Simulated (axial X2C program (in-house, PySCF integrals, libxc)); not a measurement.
NhCl: cheaper levels and CCSD(T), two-component

Calculated with an in-house all-electron X2C program for linear molecules (integrals from PySCF). Two-component (2c) means X2C with spin–orbit coupling and atomic mean-field two-electron Coulomb and Gaunt terms. Basis: Nh dyall-cv3z [14s16p11d8f1g], Cl dyall-av3z [9s8p3d2f] (cores contracted in-house); Gaussian nuclei, density fitting, unrestricted open shells. Masses: Nh 286 u (mass number), Cl 34.969 u.

State: Ω = 0 (closed shell); fragments Nh + Cl.

| level | Re (Å) | ωe (cm⁻¹) | De (eV) |
| --- | --- | --- | --- |
| PBE0 | 2.561 | 264.2 | 2.50 |
| HF | 2.585 | 253.9 | 0.904 |
| MP2 | 2.563 | 274.9 | 2.64 |
| CCSD | 2.582 | 263.7 | 2.31 |
| PBE | 2.596 | 250.9 | 2.81 |

Correlated methods: 20 electrons correlated (number of frozen shells: Nh 6 s, 5 p, 3 d, 2 f; Cl 2 s, 1 p), 248 virtual spin orbitals or spinors in MP2, 110 natural virtuals in coupled cluster.

CCSD(T), same Hamiltonian and basis:

Re = 2.580 Å, ωe = 265.7 cm⁻¹; T1 = 0.010 (Lee–Taylor normalisation).

Problem. Give the differences from CCSD(T) in the columns below.

Solution. 

```csv
level,ΔRe (Å),Δωe (cm⁻¹)
PBE0,-0.019,-1.5
HF,0.005,-11.8
MP2,-0.017,9.2
CCSD,0.002,-2.0
PBE,0.016,-14.8
```

The state is a single determinant with fixed occupations, the lowest that a limited PBE0 search found. The closed shell is kept restricted, so the energy runs too high when the bond is stretched far. Dissociation energies refer to the lowest single-determinant-based atoms at the same level and basis. De is not given where an atomic determinant may have missed its ground term or J level, or where the truncated virtual space spoils (T). CCSD and (T) use frozen natural virtuals with an MP2 correction for the truncation; (T) itself is uncorrected, so its De runs slightly low. In 2c an atomic determinant is not the ground J level, so De misses part of the atomic spin–orbit lowering. This holds for PBE0, PBE. The functionals have no current-density term, which raises determinants with orbital currents, atoms included.

Timing: 5 timed runs behind this (inputs of 2 atoms) needed 4.3 s to 4 min of wall time each (median 8.7 s), on one thread of Intel Xeon at 2.3 GHz. The hosts were shared, so the times are rough.
